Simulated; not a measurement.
Two structures of CH₆BFO₂, singlet, reached by relaxing down either side of one saddle point (PBE0-D4/def2-TZVP). Energies are electronic, without zero-point energy. Computed with an electronic-structure code (basis: def2-TZVPP and def2-QZVPP); correlated methods freeze the cores. Extrapolation: Hartree–Fock as exp(−7.88 √X), correlation as X^−2.97. First:

B1  (-0.498, 0.091, -1.458)
F2  (0.685, -0.324, -1.912)
O3  (-0.722, 1.411, -1.219)
O4  (-1.459, -0.839, -1.256)
H5  (1.672, -0.400, 0.926)
C6  (0.845, -0.368, 1.635)
H7  (0.044, 1.961, -1.400)
H8  (-2.276, -0.455, -0.930)
H9  (0.369, 0.612, 1.601)
H10  (0.117, -1.136, 1.373)
H11  (1.222, -0.552, 2.641)
(Å)

Second:

```csv
atom,x (Å),y (Å),z (Å)
B1,-0.3731,0.4916,-0.2021
F2,1.0905,-2.6299,-0.9023
O3,-1.1276,1.5912,-0.4866
O4,-0.2992,-0.4506,-1.2023
H5,0.5731,-1.8608,-1.0645
C6,0.3841,0.2464,1.1445
H7,-1.1630,2.2318,0.2257
H8,-0.7981,-0.2088,-1.9887
H9,-0.3149,0.2341,1.9869
H10,0.9305,-0.6972,1.1461
H11,1.0978,1.0520,1.3434
```

Q: Which bonds change from the first to the second?

A: BH₂O₂F ([OH][B]([OH])[F]) + CH₄ → CH₅BO₂ ([CH3][B]([OH])[OH]) + HF; bonds formed: B1–C6, F2–H5; bonds broken: B1–F2, H5–C6.

Q: Give the saddle point's structure and its height above each. (To be estimated.)

A: The calculation gives: 70.08 kcal/mol above the first and 45.36 kcal/mol above the second (CCSD(T) at an estimated basis limit (MP2 extrapolated from triple and quadruple zeta, plus CCSD(T) − MP2 in triple zeta)).
B1  (-0.321, 0.076, -0.480)
F2  (1.053, -0.589, -1.264)
O3  (-0.401, 1.399, -0.844)
O4  (-1.399, -0.751, -0.647)
H5  (0.954, -0.579, -0.093)
C6  (0.408, -0.236, 1.107)
H7  (0.446, 1.840, -0.916)
H8  (-1.972, -0.441, -1.352)
H9  (-0.539, 0.073, 1.552)
H10  (0.591, -1.245, 1.486)
H11  (1.180, 0.452, 1.453)
(Å)

T1 diagnostic: at most 0.013. The end structure is not quite a true minimum (one mode of 30i cm⁻¹).

Labels in which every atom is bracketed show which atoms are joined, not bond orders.

For scale, one of the runs: CCSD(T)/def2-TZVPP, 239 basis functions (an equivalent command: `dft run in.yaml --threads 4`). The run took 2.2 min on 4 CPU threads (shared host), with 5 GiB of host memory at its peak.
